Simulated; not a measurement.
Reactions of AlFH$_{4}$OSi, SMILES `O[SiH2][AlH][F]`.

Calculated with an electronic-structure code (gas phase, PBE0-D4/def2-TZVP geometries, no zero-point term in ΔE). CBS: MP2 limit from def2 TZ/QZ plus the TZ coupled-cluster correction, frozen cores. This one scheme is used for every species. DFT in def2-TZVPP. Each species was taken in one conformer, which may not be the lowest. Close contacts that the SMILES don't draw, and that count in the energies: Al···F 1.96 Å in `[F][AlH][SiH2][SiH2][AlH2]`.

```json
{"reaction": "`O[SiH2][AlH][F]` + `C=C(O)[SiH3]` → `C=C([SiH3])[O][AlH][F]` + `O[SiH3]`", "ωB97X-V (kJ/mol)": "-144"}
{"reaction": "`O[SiH2][AlH][F]` + CH₄ → `C[SiH2][AlH][F]` + H₂O", "ωB97X-V (kJ/mol)": "86"}
{"reaction": "`O[SiH2][AlH][F]` + `[AlH2][SiH3]` → `[F][AlH][SiH2][SiH2][AlH2]` + H₂O", "ωB97X-V (kJ/mol)": "-3"}
{"reaction": "`O[SiH2][AlH][F]` + H–F → `[F][AlH][F]` + `O[SiH3]`", "ωB97X-V (kJ/mol)": "-197"}
{"reaction": "`O[SiH2][AlH][F]` + `CCC` → `CC[CH2][AlH][F]` + `O[SiH3]`", "ωB97X-V (kJ/mol)": "3"}
{"reaction": "`O[SiH2][AlH][F]` → `[F][AlH2]` + `O[SiH]`", "ωB97X-V (kJ/mol)": "183"}
{"reaction": "`O[SiH2][AlH][F]` + `O=CO[SiH2]F` → `O=CO[SiH2][SiH2]O` + `[F][AlH][F]`", "ωB97X-V (kJ/mol)": "-59"}
{"reaction": "`O[SiH2][AlH][F]` + `FBS` → `O[SiH2]SBF` + `[F][AlH2]`", "ωB97X-V (kJ/mol)": "-73"}
{"reaction": "`O[SiH2][AlH][F]` + NH₃ → `[NH2][AlH][SiH2]O` + H–F", "ωB97X-V (kJ/mol)": "94"}
{"reaction": "`O[SiH2][AlH][F]` + `[SiH3]CS` → `O[SiH2]SC[SiH3]` + `[F][AlH2]`", "ωB97X-V (kJ/mol)": "-70"}
```

(1) Give the CCSD(T)/CBS values in the same order. (An estimate is asked.)

Largest T1 diagnostic: 0.016, for `O[SiH]`.

Answers

(1) The program gave: -148, 81, -11, -198, 0, 173, -61, -76, 90, -74 kJ/mol.

Wall times of runs on species here (2 to 13 atoms): PBE0-D4/def2-TZVPP single point (23 runs), 0.15 to 6 s each on 2 to 4 threads, plus one NVIDIA H100 GPU for one of the runs; PBE0-D4/def2-TZVP vibrational analysis (18 runs), 0.8 s to 3.9 min each on 2 to 4 threads. They ran on various AMD EPYC, Arm Neoverse and Intel Xeon processors (where recorded). Some hosts and some GPUs were shared, and the program was a development build.
